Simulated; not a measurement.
C2H5GeNO can be A, `C[O][GeH2][C]#N`, or B, `N=C1[CH2][GeH2][O]1`.

Gas-phase electronic energies from the program, PBE0-D4/def2-TZVP geometries. CBS: MP2 limit from def2 TZ/QZ plus the TZ coupled-cluster correction, frozen cores. Functionals use def2-TZVPP. B3LYP here is the variant with VWN-RPA as its local correlation; programs differ in this. For Ge outer-core shells are correlated without core-valence functions, which leaves a few kJ/mol of doubt a bond. Scalar relativity is left out up to krypton. One conformer a species, not always the lowest.

Question: Which isomer does CCSD(T)/CBS put lower? Give the gap. (An estimate is asked.)

Answer: Computed: A, by 0.2 kcal/mol. So small a gap doesn't settle the order.

Question: Give E(B) − E(A) in kcal/mol with PBE0-D4, MP2/def2-TZVPP, B3LYP, B3LYP-D4, r2SCAN-D4, B2PLYP, CCSD/def2-TZVPP. (An estimate is asked.)

Answer: the program gave: PBE0-D4 -8.6, MP2/def2-TZVPP 2.3, B3LYP 0.0, B3LYP-D4 -1.1, r2SCAN-D4 -6.7, B2PLYP 1.8, CCSD/def2-TZVPP 3.5. The order is the other way round with PBE0-D4, B3LYP-D4, r2SCAN-D4.

Largest T1 diagnostic: 0.014.

The D4 term adds −1.1 kcal/mol with B3LYP and −0.5 kcal/mol with PBE0; it sums over pairs of atoms, weighted by their polarisabilities, and B3LYP, whose exchange is more repulsive, gets the larger term. In def2-TZVPP, CCSD(T) changes the Hartree–Fock value by −7.8 kcal/mol (the triples alone add −1.3 kcal/mol) and MP2 changes it by −7.7 kcal/mol.

Wall times of runs on species here (10 atoms): PBE0-D4/def2-TZVPP single point (2 runs), 2.5 to 3.5 s each; B3LYP-D4/def2-TZVPP single point (2 runs), 3.9 to 5.5 s each; PBE0-D4/def2-TZVP relaxation (2 runs), 18 to 31 s each; CCSD(T)/def2-TZVPP single point (2 runs), 1.9 to 3.5 min each. They ran on 4 threads of Arm Neoverse V1 (where recorded). Some hosts were shared with other jobs. The program was a development build.
